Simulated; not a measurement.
Reaction (formal exchange of groups at the Si–C bond): `CC[SiH]([SiH3])Cl` + `CNCNC` → `CN[SiH]([SiH3])Cl` + `CCCNC`

Calculated with an electronic-structure code (gas phase, PBE0-D4/def2-TZVP geometries, no zero-point term in ΔE). CCSD(T)/CBS is the MP2 limit (def2-TZVPP, def2-QZVPP) plus CCSD(T) − MP2 in def2-TZVPP, frozen cores. DFT in def2-TZVPP. Each species was taken in one conformer, which may not be the lowest.

`CC[SiH]([SiH3])Cl`:

Cartesian coordinates in Å:
```
C 0.836 0.358 2.131
C -0.207 0.047 1.062
Si 0.489 -0.074 -0.670
Si -1.154 -0.473 -2.289
Cl 1.407 1.721 -1.155
H 1.612 -0.411 2.165
H 1.329 1.313 1.936
H 0.382 0.414 3.123
H -0.997 0.805 1.059
H -0.703 -0.909 1.270
H 1.553 -1.114 -0.721
H -1.845 -1.762 -2.011
H -0.543 -0.535 -3.643
H -2.160 0.623 -2.257
```

`CNCNC`:

Z-matrix (Å, degrees):
```
C
N 1 1.449
H 1 1.092 2 109.3
H 1 1.097 2 114.3 3 -122.5
H 1 1.094 2 109.0 3 117.2
C 2 1.433 1 114.9 3 -179.6
H 2 1.012 1 111.0 3 53.6
N 6 1.456 2 114.8 1 -58.2
H 6 1.103 2 107.8 1 175.9
H 6 1.097 2 108.3 1 60.8
C 8 1.446 6 112.8 2 173.3
H 8 1.014 6 109.2 2 -64.5
H 11 1.092 8 109.9 6 176.8
H 11 1.103 8 114.3 6 55.1
H 11 1.094 8 109.4 6 -65.3
```

`CN[SiH]([SiH3])Cl`:

```xyz
13

C     1.860    0.382    0.023
N     0.804    0.523   -0.959
Si   -0.860    0.541   -0.601
Si   -1.464   -1.269    0.751
Cl   -1.487    2.231    0.451
H     2.209    1.343    0.417
H     1.498   -0.204    0.871
H     2.716   -0.151   -0.399
H     1.099    0.995   -1.800
H    -1.571    0.589   -1.902
H    -2.927   -1.219    1.007
H    -1.128   -2.558    0.087
H    -0.749   -1.203    2.055
```

`CCCNC`:

Cartesian coordinates in Å:
```
C -0.881 -1.647 0.670
C -1.010 -0.572 -0.394
C -0.595 0.808 0.095
N 0.789 0.856 0.529
C 1.745 0.854 -0.554
H 0.145 -1.704 1.038
H -1.164 -2.628 0.282
H -1.525 -1.428 1.527
H -2.046 -0.508 -0.744
H -0.416 -0.844 -1.273
H -0.802 1.546 -0.701
H -1.220 1.078 0.953
H 0.933 1.670 1.109
H 1.547 1.621 -1.323
H 1.751 -0.117 -1.055
H 2.749 1.018 -0.158
```

Question: Is it downhill or uphill in electronic energy at CCSD(T)/CBS, and by how much? (Estimate.)

Answer: Computed: Downhill: ΔE = -0.81 eV.

Question: What do these levels give: r2SCAN, PBE0, HF/def2-TZVPP, SCS-MP2/def2-TZVPP, MP2/def2-QZVPP, HF/CBS(def2)? (An estimate is asked.)

Answer: Computed: r2SCAN -0.76, PBE0 -0.73, HF/def2-TZVPP -0.81, SCS-MP2/def2-TZVPP -0.81, MP2/def2-QZVPP -0.83, HF/CBS(def2) -0.82 eV.

Largest T1 diagnostic among the species: 0.011.

The D4 term adds −0.03 eV with B3LYP and −0.02 eV with PBE0; it sums over pairs of atoms, weighted by their polarisabilities, and B3LYP, whose exchange is more repulsive, gets the larger term.

B3LYP here is the variant with VWN-RPA as its local correlation; programs differ in this.

Wall-clock times of runs on species here (13 to 16 atoms): PBE0-D4/def2-TZVPP single point (4 runs), 2.3 to 4.2 s each on 2 to 4 threads, plus one NVIDIA H100 GPU for one of the runs; PBE0-D4/def2-TZVP relaxation (4 runs), 17 to 32 s each on 2 to 4 threads, plus one NVIDIA H100 GPU for one of the runs; MP2/def2-QZVPP single point (4 runs), 6 to 39 s each on 2 to 4 threads, plus one NVIDIA H100 GPU for one of the runs; CCSD(T)/def2-TZVPP single point (4 runs), 8.5 s to 6.6 min each on 2 to 4 threads, plus one NVIDIA H100 GPU for one of the runs; PBE0-D4/def2-TZVP vibrational analysis (2 runs), 2.6 to 6.6 min each on 4 threads. They ran on various AMD EPYC and Intel Xeon processors (where recorded). Some hosts and some GPUs were shared, and the program was a development build.
